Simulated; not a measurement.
All-electron atom: Rb I in [Ar] 3d10 4s2 4p5 5s2 (not the ground configuration).

Calculated with a radial shooting solver on a logarithmic mesh with Libxc functionals: scalar-relativistic Kohn-Sham, r2SCAN, spin-polarised, spherical densities, finite nucleus; open shells are filled with parallel spins first (spin-orbit coupling, left out, can overturn this in heavy ions); meta-GGA in the generalised Kohn-Sham scheme; Fermi nuclear charge, rms radius 4.2036 fm.

Energy parts (hartree):
| part | energy |
|---|---|
| total | -2981.08933 |
| kinetic | 3053.21608 |
| electron-nucleus | -7176.19146 |
| Hartree | 1242.68451 |
| exchange-correlation | -100.79847 |

Orbitals (lengths in bohr, moments of r in powers of bohr):
[
 {"orbital": "1s up", "occ.": "1", "eigenvalue (hartree)": "-554.1036", "<r^2>": "0.002189"},
 {"orbital": "1s down", "occ.": "1", "eigenvalue (hartree)": "-554.0982", "<r^2>": "0.002189"},
 {"orbital": "2s up", "occ.": "1", "eigenvalue (hartree)": "-74.61137", "<r^2>": "0.03723"},
 {"orbital": "2s down", "occ.": "1", "eigenvalue (hartree)": "-74.61022", "<r^2>": "0.03723"},
 {"orbital": "2p up", "occ.": "3", "eigenvalue (hartree)": "-66.08908", "<r^2>": "0.02943"},
 {"orbital": "2p down", "occ.": "3", "eigenvalue (hartree)": "-66.08499", "<r^2>": "0.02943"},
 {"orbital": "3s up", "occ.": "1", "eigenvalue (hartree)": "-11.45227", "<r^2>": "0.2979"},
 {"orbital": "3s down", "occ.": "1", "eigenvalue (hartree)": "-11.44772", "<r^2>": "0.2978"},
 {"orbital": "3p up", "occ.": "3", "eigenvalue (hartree)": "-8.68681", "<r^2>": "0.3134"},
 {"orbital": "3p down", "occ.": "3", "eigenvalue (hartree)": "-8.68122", "<r^2>": "0.3132"},
 {"orbital": "3d up", "occ.": "5", "eigenvalue (hartree)": "-4.13103", "<r^2>": "0.3377"},
 {"orbital": "3d down", "occ.": "5", "eigenvalue (hartree)": "-4.12398", "<r^2>": "0.3366"},
 {"orbital": "4s up", "occ.": "1", "eigenvalue (hartree)": "-1.43137", "<r^2>": "2.328"},
 {"orbital": "4s down", "occ.": "1", "eigenvalue (hartree)": "-1.38386", "<r^2>": "2.336"},
 {"orbital": "4p up", "occ.": "3", "eigenvalue (hartree)": "-0.80232", "<r^2>": "3.147"},
 {"orbital": "4p down", "occ.": "2", "eigenvalue (hartree)": "-0.75764", "<r^2>": "3.197"},
 {"orbital": "5s up", "occ.": "1", "eigenvalue (hartree)": "-0.12855", "<r^2>": "23.20"},
 {"orbital": "5s down", "occ.": "1", "eigenvalue (hartree)": "-0.12657", "<r^2>": "23.82"}
]

The highest occupied level is 5s down at -3.444 eV. Summed over all electrons, <r^2> = 73.62 bohr^2, which gives a Langevin (diamagnetic) susceptibility term of -58.3 x 10^-6 cm^3/mol. The electron density at the nucleus is 5.577e+04 e/bohr^3 (large components only). Spin moment in Bohr magnetons: 1.

Run on one thread of a shared host, so times are rough (Intel(R) Xeon(R) Platinum 8375C CPU @ 2.90GHz): 0.23 s of CPU time, 0.23 s wall, 14 iterations on 2437 mesh points.
